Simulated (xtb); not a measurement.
GaP (SMILES [P]=[Ga]), triplet, from a rough starting geometry (GFN-xTB shapes and energies of metal compounds can be far from the true ones).

Here is a job for xtb.
```
$ xtb mol.xyz --gfn 2 --uhf 2 --opt vtight --json

# file mol.xyz
2

Ga     0.00893698    -0.05572307    -1.14031240
P     -0.05449193     0.03975210     1.15101023
```

Task: What does this run give for the total energy at the end of the optimisation, dipole moment?

Result: 
| Quantity | Value |
|---|---|
| total energy at the end of the optimisation | -3.6291 Eh |
| dipole moment | 5.16 D |
